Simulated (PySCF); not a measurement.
Precursor series Ti F-CH3. Gas-phase values, no solvent. One relaxed conformer stands for each flexible species; it need not be the lowest.

The HOMO–LUMO gap from two functionals at the same geometries (BP86-D3(BJ)/def2-SVP), both in PySCF: PBE-D3(BJ)/def2-TZVP and B3LYP-D3(BJ)/def2-TZVP. B3LYP has the VWN-RPA correlation part, as in Gaussian. 

```csv
species,PBE-D3(BJ)/def2-TZVP (eV),B3LYP-D3(BJ)/def2-TZVP (eV)
0 of 4 F replaced by CH3,6.33,8.68
2 of 4 F replaced by CH3 ([Ti(F)2(CH3)2]),3.48,5.60
3 of 4 F replaced by CH3 ([Ti(F)(CH3)3]),3.48,5.61
4 of 4 F replaced by CH3 ([Ti(CH3)4]),3.48,5.62
```

Over these rows, drawn at random from the members with no instability flagged (it was tested for open shells, ions and some series alone), PBE minus B3LYP-D3(BJ): mean -2.18 eV, from -2.35 eV to -2.12 eV.
